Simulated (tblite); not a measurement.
Species: C5H11GeP.
Numbering: `[CH3:1][C:2]1=[CH:3][Ge@H:4]([PH2:5])[CH2:6][CH2:7]1` (hydrogens: H8, H9, H10 on C1; H11 on C3; H12 on Ge4; H13, H14 on P5; H15, H16 on C6; H17, H18 on C7)

Computed with GFN2-xTB (tblite), gas phase: L-BFGS steps from a force-field or distance-geometry start until the largest atomic force falls under 0.01 eV/Å.

Step 0: E = -562.8122 eV
```
atom  x, y, z in Å  |  force x, y, z in eV/Å
C1     -2.2840   -1.2318    0.2336   -0.310   0.959  -1.352
C2     -1.0206   -0.4587   -0.0896   -0.242  -2.289   1.155
C3      0.1451   -1.0962   -0.1732    0.181   1.073  -0.574
Ge4     1.4527    0.3014   -0.5885    0.131  -1.051   0.481
P5      3.3644    0.0681    0.5799    2.285   0.836   0.553
C6      0.2271    1.6606    0.1918    1.252  -0.125  -0.549
C7     -1.0179    0.9816   -0.3177   -1.716   1.820  -0.610
H8     -2.0652   -2.2040    0.6594   -0.095   0.207   0.226
H9     -2.9755   -0.6048    0.8198    0.287  -0.563  -0.041
H10    -2.7595   -1.4036   -0.7664    0.024   0.003   0.771
H11     0.3068   -2.1391   -0.0608   -0.128  -0.478   0.107
H12     1.5818    0.5004   -2.0844    0.243   0.062  -0.055
H13     3.0463   -0.2705    1.9595   -0.099  -0.549  -1.451
H14     4.1945   -0.9836   -0.0135   -1.282   0.353   0.834
H15     0.4080    2.6421   -0.2965   -0.411  -0.396   0.842
H16     0.3456    1.6519    1.2922   -0.347   0.393  -0.659
H17    -1.9390    1.4866    0.0757    0.463  -0.428  -0.280
H18    -1.0195    1.1060   -1.4330   -0.236   0.173   0.601
```

**Question.** Estimate the geometry and energy of step 1. (The exact step hangs on the optimiser's Hessian estimate; all steps are aligned on step 0, rigid shifts and turns removed.)

**Answer.** E = -563.1515 eV, largest force 2.015 eV/Å
```
atom  x, y, z in Å  |  force x, y, z in eV/Å
C1     -2.2884   -1.2181    0.2143   -0.149  -0.196  -0.203
C2     -1.0240   -0.4914   -0.0731   -0.480   0.485   0.413
C3      0.1477   -1.0809   -0.1814    0.543  -0.493  -0.309
Ge4     1.4546    0.2863   -0.5817    0.518  -0.619   0.363
P5      3.3970    0.0801    0.5878    1.728   0.978   0.345
C6      0.2450    1.6588    0.1839    0.348  -0.467  -0.501
C7     -1.0424    1.0076   -0.3264   -0.074  -0.191  -0.053
H8     -2.0665   -2.2010    0.6626   -0.263   0.540  -0.013
H9     -2.9714   -0.6129    0.8193    0.154  -0.332  -0.007
H10    -2.7592   -1.4036   -0.7554   -0.237  -0.028   0.124
H11     0.3050   -2.1459   -0.0592   -0.117   0.168   0.009
H12     1.5852    0.5013   -2.0852    0.222   0.010   0.067
H13     3.0449   -0.2783    1.9387   -0.068  -0.560  -1.271
H14     4.1762   -0.9786   -0.0015   -1.080   0.165   0.736
H15     0.4021    2.6364   -0.2845   -0.205  -0.057   0.591
H16     0.3407    1.6575    1.2828   -0.270   0.340  -0.541
H17    -1.9324    1.4804    0.0717   -0.249   0.059   0.044
H18    -1.0229    1.1084   -1.4244   -0.322   0.198   0.207
```

The energy changes by -0.3393 eV. The first-order estimate −F·Δx gives -0.5151 eV and the mean of the old and new forces, exact on a quadratic surface, -0.3413 eV. The step makes an angle of 0° with the force vector and moves no atom by more than 0.037 Å.

What follows is the cost of the whole relaxation. On one thread of an Arm Neoverse V1, no GPU, shared host with 64 logical CPUs at a one-minute load of 36, this took 0.95 s of wall time.
